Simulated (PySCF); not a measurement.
C6H9FO2, singlet, at a GFN2-xTB geometry. Base run: MP2/3-21G run with PySCF.

Input for PySCF:
```python
from pyscf import gto, scf, mp

mol = gto.Mole()
mol.atom = '''
    C     3.070273   -0.015670   -0.324787
    C     1.825651   -0.466486   -0.300866
    F     1.530169   -1.724483   -0.674181
    C     0.656477    0.356213    0.130292
    O     0.766916    1.501223    0.495412
    O    -0.473705   -0.327784    0.065540
    C    -1.685331    0.342965    0.453589
    C    -2.653718   -0.732057    0.922625
    C    -2.227733    1.137097   -0.729505
    H     3.891679   -0.633265   -0.640765
    H     3.265063    0.995468   -0.019208
    H    -1.438394    1.030143    1.273522
    H    -2.223294   -1.294620    1.746847
    H    -2.865290   -1.418789    0.107338
    H    -3.580665   -0.272842    1.253179
    H    -3.155311    1.627147   -0.448354
    H    -2.415777    0.471948   -1.569218
    H    -1.508934    1.895274   -1.031422
'''
mol.basis = '3-21g'
mol.charge = 0
mol.spin = 0
mol.verbose = 4
mol.build()

mf = scf.RHF(mol)
mf.kernel()

pt = mp.MP2(mf)
pt.kernel()
print('E(MP2) = %.10f' % pt.e_tot)
```

Variants of this job, named by their change:

```
change                                ΔE vs base (mEh)  MP2 correlation (Eh)  basis functions  core-seconds (rough)
------------------------------------  ----------------  --------------------  ---------------  --------------------
base                                             0.000              -0.90693               99                     3
cart = on                                        0.000              -0.90693               99                     3
method = cisd                                    144.2                     -               99                    60
frozen = 10                                     57.198              -0.84973               99                     4
method = ccsd(t)                               -81.447              -0.90693               99                   200
method = ccsd                                  -52.073              -0.90693               99                   100
frozen = 9                                      15.693              -0.89124               99                     3
frozen = 8                                      14.072              -0.89286               99                     3
density fitting = JK and correlation             0.759              -0.90672               99                     2
```
